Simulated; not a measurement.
Stepwise reaction of `C#C[SiH](Cl)Cl` with hydrogen fluoride, as a gas-phase model of exchange steps in deposition or etching. ΔE in kJ/mol; ΔG adds harmonic PBE0-D4 terms to CCSD(T)/CBS, at 1 bar.

Gas-phase electronic energies from the program, PBE0-D4/def2-TZVP geometries. CCSD(T)/CBS is the MP2 limit (def2-TZVPP, def2-QZVPP) plus CCSD(T) − MP2 in def2-TZVPP, frozen cores. This one scheme is used for every species. DFT in def2-TZVPP. B3LYP here is the variant with VWN-RPA as its local correlation; programs differ in this.

| step | reaction | PBE-D4 | B3LYP-D4 | ωB97M-V | CCSD(T)/CBS | ΔG(400 K) |
| --- | --- | --- | --- | --- | --- | --- |
| 1 | `C#C[SiH](Cl)Cl` + H–F → `C#C[SiH](F)Cl` + HCl | -37.7 | -47.6 | -46.4 | -43.2 | -48.2 |

(1) Give the row of step 2, `C#C[SiH](F)Cl` + H–F → `C#C[SiH](F)F` + HCl. (An estimate is asked.)

(2) By hand: ΔE of the 2 steps together at CCSD(T)/CBS.

Results:

(1) The program gave:
| step | reaction | PBE-D4 | B3LYP-D4 | ωB97M-V | CCSD(T)/CBS | ΔG(400 K) |
| --- | --- | --- | --- | --- | --- | --- |
| 2 | `C#C[SiH](F)Cl` + H–F → `C#C[SiH](F)F` + HCl | -41.0 | -51.3 | -49.8 | -48.0 | -52.7 |

(2) (-43.2) + (-48.0) = -91.2 kJ/mol, or -45.6 kJ/mol a step.

In ΔE the steps differ by no more than 4.8 kJ/mol. All are downhill at CCSD(T)/CBS. ΔG lies between -52.7 and -48.2 kJ/mol a step. PBE-D4 differs from CCSD(T)/CBS by 5.5 to 7.0 kJ/mol a step. Isolated molecules leave out the surface, adducts and barriers. Largest T1 diagnostic: 0.013.

Wall-clock times of runs on species here (2 to 7 atoms): CCSD(T)/def2-QZVPP single point (2 runs), 0.75 to 0.95 s each; B3LYP-D4/def2-TZVPP single point (5 runs), 0.25 to 13 s each; PBE0-D4/def2-TZVP relaxation (5 runs), 0.65 to 54 s each; PBE0-D4/def2-TZVP vibrational analysis (5 runs), 1.2 s to 4.8 min each. They ran on 2 threads (processor not recorded). The program was a development build.
